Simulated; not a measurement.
Species: No XXIII. Configuration: [Hg]. Method: scalar-relativistic Kohn-Sham, PBE, spin-polarised, spherical densities, finite nucleus; Fermi nuclear charge, rms radius 5.9 fm (estimated from 0.836 A^(1/3) + 0.57 fm); computed with a radial shooting solver on a logarithmic mesh with Libxc functionals.

X-ray form factor f0, the Fourier transform of the density (f0(0) = 80):

sin(theta)/lambda (1/angstrom)  f0 (electrons)
0.05                                    79.751
0.1                                     79.016
0.15                                    77.822
0.2                                     76.217
0.25                                    74.259
0.3                                     72.016
0.4                                     66.963
0.5                                     61.603
0.6                                     56.368
0.8                                     47.227
1                                       40.186
1.25                                    33.622
1.5                                     28.533
2                                       20.912

Timing: the run behind this took 0.4 s (wall time) on one thread (processor not recorded).
